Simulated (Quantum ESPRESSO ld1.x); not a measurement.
Task: All-electron atom: Po51+ in [Ar] 3d10 4s2 4p3. Calculated with ld1.x of Quantum ESPRESSO 7.5: Dirac Kohn-Sham, BLYP, spin-unpolarised, spherical densities, point nucleus; open shells are shared between the two j in proportion to 2j + 1. Some entries of the table are withheld. Estimate them.

orbital  occ.  eigenvalue (eV)  <r^2> (bohr^2)
1s1/2       2         -95901.4       0.0003352
2s1/2       2         -19539.3        0.004998
2p1/2       2              (1)        0.003504
2p3/2       4              (2)        0.004673
3s1/2       2         -6696.77         0.03141
3p1/2       2              (3)         0.02837
3p3/2       4              (4)         0.03408
3d3/2       4              (5)         0.02565
3d5/2       6              (6)         0.02717
4s1/2       2         -3228.77          0.1225
4p1/2       1         -3105.42          0.1198
4p3/2       2         -2911.18          0.1364

Result: 
(1) 2p1/2 eigenvalue (eV): -18895.9
(2) 2p3/2 eigenvalue (eV): -16430.7
(3) 3p1/2 eigenvalue (eV): -6414.30
(4) 3p3/2 eigenvalue (eV): -5838.76
(5) 3d3/2 eigenvalue (eV): -5392.17
(6) 3d5/2 eigenvalue (eV): -5268.91

Cost: the calculation behind this took 1.1 s on one thread (processor not recorded).
